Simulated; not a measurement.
Consider the redistribution: `BO[SiH](O)[SiH3]` + `C=C([SiH3])[SiH2][SiH3]` → `BC(=C)[SiH2][SiH3]` + `O[SiH]([SiH3])O[SiH3]`.

Program: an electronic-structure code. Geometries: PBE0-D4/def2-TZVP. ΔE: electronic, gas phase. CCSD(T)/CBS is the MP2 limit (def2-TZVPP, def2-QZVPP) plus CCSD(T) − MP2 in def2-TZVPP, frozen cores. DFT in def2-TZVPP. B3LYP here is the variant with VWN-RPA as its local correlation; programs differ in this. Each species was taken in one conformer, which may not be the lowest.

```csv
level,ΔE (kJ/mol),difference from CCSD(T)/CBS
PBE-D4,26.8,9.2
r2SCAN-D4,18.3,0.7
PBE0-D4,22.4,4.8
B3LYP-D4,18.0,0.4
ωB97M-V,20.2,2.6
B2PLYP,15.8,-1.8
PBE0,21.0,3.4
HF/def2-TZVPP,2.0,-15.6
MP2/def2-TZVPP,17.7,0.1
SCS-MP2/def2-TZVPP,14.9,-2.7
CCSD/def2-TZVPP,16.7,-0.9
HF/def2-QZVPP,0.7,-16.9
MP2/def2-QZVPP,16.2,-1.4
SCS-MP2/def2-QZVPP,13.5,-4.1
MP2/CBS(def2),15.9,-1.7
CCSD/CBS(def2),15.0,-2.6
CCSD(T)/CBS,17.6,0
```

Largest T1 diagnostic among the species: 0.014.

In def2-TZVPP, CCSD(T) changes the Hartree–Fock value by +17.3 kJ/mol (the triples alone add +2.6 kJ/mol) and MP2 changes it by +15.7 kJ/mol. From PBE to PBE0 (25 % exact exchange), in def2-TZVPP and without D4, ΔE moves by −4.2 kJ/mol.

CCSD(T)/CBS has its own doubt, a few kJ/mol and more with outer-core shells, so smaller differences from it don't rank the levels.

Wall times of runs on species here (12 to 15 atoms): PBE-D4/def2-TZVPP single point (4 runs), 2 to 7.5 s each on 2 to 4 threads, plus one NVIDIA H100 GPU for one of the runs; PBE0-D4/def2-TZVP vibrational analysis, 2.1 min on one NVIDIA H100 GPU, with 2 threads. They ran on various AMD EPYC and Arm Neoverse processors (where recorded). Some hosts and some GPUs were shared, and the program was a development build.
